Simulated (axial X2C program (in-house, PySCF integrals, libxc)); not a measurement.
Spin–orbit effects down a group: molecules with Ge (ions), CCSD

All values come from calculations with an in-house relativistic program for diatomic molecules, spin-free (one-electron X2C) or two-component (2c: spin–orbit coupling with atomic mean-field Coulomb and Gaunt terms, which also bring small scalar terms), in Dyall basis sets with cores contracted in-house; open shells are unrestricted.

Basis sets: At dyall-cv3z, Br dyall-cv3z, Cl dyall-av3z, F dyall-av3z, Ge dyall-cv3z, I dyall-cv3z. Frozen shells (counts by l): GeF⁺ Ge 3s2p1d, F 1s, 10 electrons correlated; GeCl⁺ Ge 3s2p1d, Cl 2s1p, 10 electrons correlated; GeBr⁺ Br 3s2p1d, Ge 3s2p1d, 10 electrons correlated; GeI⁺ I 4s3p2d, Ge 3s2p1d, 10 electrons correlated; GeAt⁺ At 5s4p3d1f, Ge 3s2p1d, 10 electrons correlated. Coupled cluster in natural virtuals with an MP2 remainder. Where the outer core of a metal is frozen, bonds come out longer and ionisation energies lower.

```
molecule  spin-free state  Re (Å)  ωe (cm⁻¹)  De (eV)  2c state  Re 2c (Å)  ωe 2c (cm⁻¹)  De 2c (eV)
    GeF⁺   M_S = 0, Λ = 0   1.670      820.8     5.51     Ω = 0      1.671         820.4        5.38
   GeCl⁺   M_S = 0, Λ = 0   2.065      506.5     4.30     Ω = 0      2.066         506.2        4.14
   GeBr⁺   M_S = 0, Λ = 0   2.203      373.1     3.91     Ω = 0      2.205         372.2        3.65
    GeI⁺   M_S = 0, Λ = 0   2.408      305.8     3.52     Ω = 0      2.412         302.8         n/a
   GeAt⁺   M_S = 0, Λ = 0   2.491      270.9     3.39     Ω = 0      2.521         252.8         n/a
```

Fragments in 2c: Ge+ + F, Ge+ + Cl, Br + Ge+, I + Ge+, At + Ge+. Each entry is the lowest single determinant of a limited PBE0 search at one distance. De goes to single-determinant-based atoms at the same level (for ions the charge split of lowest energy) and is withheld (n/a) where an atom does not fit its ground term or J level. Main or longest-lived isotopes. One determinant is a doubtful description, or other states lie close, for GeI⁺, GeAt⁺; these need not be ground states, and all values refer to the states named.

Cost: 10 timed runs behind this (inputs of 2 atoms) took 23 to 31 s of wall time each (median 29 s), on one thread of Arm Neoverse V1 or Intel Xeon at 2.3 GHz (where recorded). Some hosts were shared, so the times are rough.
